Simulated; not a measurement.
Values are calculated unless marked as measured or tabulated.
All-electron atom: the seaborgium ion Sg+ in [Rn] 5f14 6d3 7s2.

Code: a radial shooting solver on a logarithmic mesh with Libxc functionals. Model: scalar-relativistic Kohn-Sham, LDA (Slater exchange, Perdew-Wang correlation), spin-polarised, spherical densities, point nucleus; open shells are filled with parallel spins first (spin-orbit coupling, left out, can overturn this in heavy ions).

Energy parts (hartree):
| part | energy |
|---|---|
| total | -40514.5110 |
| kinetic | 51859.5106 |
| electron-nucleus | -106421.1105 |
| Hartree | 14642.9661 |
| exchange-correlation | -595.8773 |

Orbitals (lengths in bohr, moments of r in powers of bohr; <r^-3> diverges for s and p1/2; r(max) is where P^2 peaks; r(90%) holds 90 % of the orbital's charge):
| orbital | occ. | eigenvalue (hartree) | <r^-3> | r(max) | <1/r> | r(90%) |
|---|---|---|---|---|---|---|
| 1s down | 1 | -6115.890 | - | 0.006031 | 165.6 | 0.0204 |
| 1s up | 1 | -6115.890 | - | 0.006031 | 165.6 | 0.0204 |
| 2s up | 1 | -1212.628 | - | 0.03798 | 39.00 | 0.0716 |
| 2s down | 1 | -1212.626 | - | 0.03798 | 39.00 | 0.0716 |
| 2p up | 3 | -940.8591 | 89350 | 0.03434 | 29.08 | 0.0734 |
| 2p down | 3 | -940.8569 | 89350 | 0.03434 | 29.08 | 0.0734 |
| 3s up | 1 | -319.7767 | - | 0.1091 | 14.04 | 0.174 |
| 3s down | 1 | -319.7758 | - | 0.1091 | 14.04 | 0.174 |
| 3p up | 3 | -246.7496 | 22960 | 0.1162 | 11.34 | 0.189 |
| 3p down | 3 | -246.7487 | 22960 | 0.1162 | 11.34 | 0.189 |
| 3d up | 5 | -198.0039 | 2178 | 0.09577 | 10.31 | 0.179 |
| 3d down | 5 | -198.0023 | 2178 | 0.09577 | 10.31 | 0.179 |
| 4s up | 1 | -88.43338 | - | 0.2418 | 6.145 | 0.361 |
| 4s down | 1 | -88.43147 | - | 0.2418 | 6.145 | 0.361 |
| 4p up | 3 | -64.79154 | 6494 | 0.2669 | 5.111 | 0.403 |
| 4p down | 3 | -64.78967 | 6493 | 0.2669 | 5.111 | 0.403 |
| 4d up | 5 | -46.22911 | 575.8 | 0.2694 | 4.594 | 0.425 |
| 4d down | 5 | -46.22696 | 575.8 | 0.2694 | 4.594 | 0.425 |
| 4f up | 7 | -28.19023 | 134.5 | 0.2281 | 4.249 | 0.422 |
| 4f down | 7 | -28.18824 | 134.5 | 0.2281 | 4.249 | 0.422 |
| 5s up | 1 | -21.73593 | - | 0.4860 | 2.884 | 0.710 |
| 5s down | 1 | -21.73179 | - | 0.4860 | 2.884 | 0.710 |
| 5p up | 3 | -13.99645 | 1776 | 0.5515 | 2.392 | 0.821 |
| 5p down | 3 | -13.99258 | 1776 | 0.5515 | 2.392 | 0.821 |
| 5d up | 5 | -7.43161 | 135.1 | 0.6105 | 2.024 | 0.958 |
| 5d down | 5 | -7.42717 | 135.1 | 0.6105 | 2.025 | 0.957 |
| 6s up | 1 | -3.71171 | - | 0.9952 | 1.249 | 1.53 |
| 6s down | 1 | -3.68845 | - | 0.9936 | 1.254 | 1.52 |
| 6p up | 3 | -1.84106 | 294.8 | 1.219 | 0.9499 | 1.97 |
| 6p down | 3 | -1.79819 | 300.5 | 1.214 | 0.9568 | 1.96 |
| 5f up | 7 | -1.43440 | 19.72 | 0.7041 | 1.519 | 1.34 |
| 5f down | 7 | -1.42191 | 19.87 | 0.7036 | 1.525 | 1.33 |
| 7s up | 1 | -0.55315 | - | 2.418 | 0.4590 | 3.95 |
| 7s down | 1 | -0.50563 | - | 2.449 | 0.4466 | 4.08 |
| 6d up | 3 | -0.46695 | 10.40 | 1.708 | 0.5967 | 3.27 |
| 6d down | 0 | -0.41104 | 10.27 | 1.699 | 0.5903 | 3.37 |

The highest occupied level is 6d up at -12.706 eV. Spin moment in Bohr magnetons: 3.

The run behind this took 0.51 s of wall time on one thread (processor not recorded).
